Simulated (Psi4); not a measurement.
Input for Psi4:
```
memory 2 GB

molecule {
0 3
Si   -0.00790000    2.10850000   -0.74290000
Si    0.05240000    0.16720000    0.53970000
Si    1.91840000   -1.14510000    0.07820000
Si   -1.93430000   -1.03930000    0.41950000
H     1.20150000    2.92610000   -0.62340000
H    -0.14290000    1.77620000   -2.16380000
H    -1.13120000    2.99010000   -0.41680000
H     0.18940000    0.60450000    1.95100000
H     3.18760000   -0.42850000    0.22320000
H     1.87240000   -1.62770000   -1.30480000
H     2.02120000   -2.33440000    0.92700000
H    -1.95100000   -2.22530000    1.27890000
H    -3.11730000   -0.25530000    0.78180000
H    -2.15830000   -1.51700000   -0.94770000
}

set {
  basis sto-3g
  reference uhf
}

energy('ccsd(t)')
print_variables()
```

Q: What does this run give for the coupled-cluster correlation energy (without the perturbative part), number of basis functions, nuclear repulsion energy, total energy, MP2 correlation energy, SCF-reference <S^2>?

A: 
| Item | Result |
|---|---|
| coupled-cluster correlation energy (without the perturbative part) | -0.2309 Eh |
| number of basis functions | 46 |
| nuclear repulsion energy | 328.6043 Eh |
| total energy | -1148.1815 Eh |
| MP2 correlation energy | -0.1607 Eh |
| SCF-reference <S^2> | 2.005 |

The input sets a triplet, which is an excited state of this molecule (isotetrasilane): its ground state is a closed-shell singlet. The values belong to the triplet on which the SCF converged, which isn't shown to be the lowest triplet.

Q: Roughly what does it cost on one core?

A: roughly 50 core-seconds.
